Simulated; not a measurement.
**Ligand exchange: C3H5Cl2Ga + C2H8Si2 → C3H6ClGa + C2H7ClSi2**

Gas-phase species: C3H5Cl2Ga `C=C[CH2][Ga]([Cl])[Cl]`, singlet; C2H8Si2 `C=C[SiH2][SiH3]`, singlet; C3H6ClGa `C=C[CH2][GaH][Cl]`, singlet; C2H7ClSi2 `C=C[SiH]([SiH3])Cl`, singlet. The partners trade Cl for H: Ga–Cl and Si–H bonds give way to Ga–H and Si–Cl.

Shapes, held fixed at every level: PBE0-D4/def2-TZVP. Flexible molecules stand in one conformer, not always the lowest. Programs: an electronic-structure code. Electronic energies: no zero-point or thermal term.

```
                level                 kind  ΔE (kJ/mol)
        HF/def2-TZVPP         Hartree–Fock        +27.5
     SPW92/def2-TZVPP                  LDA        +12.2
 r2SCAN-D4/def2-TZVPP             meta-GGA        +15.7
   PBE0-D4/def2-TZVPP        global hybrid        +16.4
r2SCAN0-D4/def2-TZVPP        global hybrid        +17.2
    B2PLYP/def2-TZVPP        double hybrid        +19.7
         MP2/def2-SVP  perturbation theory        +36.1
       MP2/def2-TZVPP  perturbation theory        +18.5
```

MP2/def2-TZVPP gives ΔE = +18.5 kJ/mol; the levels span +12.2 to +36.1. The median of the levels is +17.8. No measured value is set beside it here. Relativity is left out for Ga. Outer-core shells of Ga are correlated, in sets that cover them unevenly.

Time and hardware: 31 timed runs behind this (inputs of 11 to 12 atoms) took 1.1 s to 5.1 min of wall time each (median 6.5 s), on 2 to 4 threads of various Arm Neoverse and Intel Xeon processors (where recorded), plus one NVIDIA H100 GPU for one of the runs. Some hosts and some GPUs were shared with other jobs. The program was a development build.
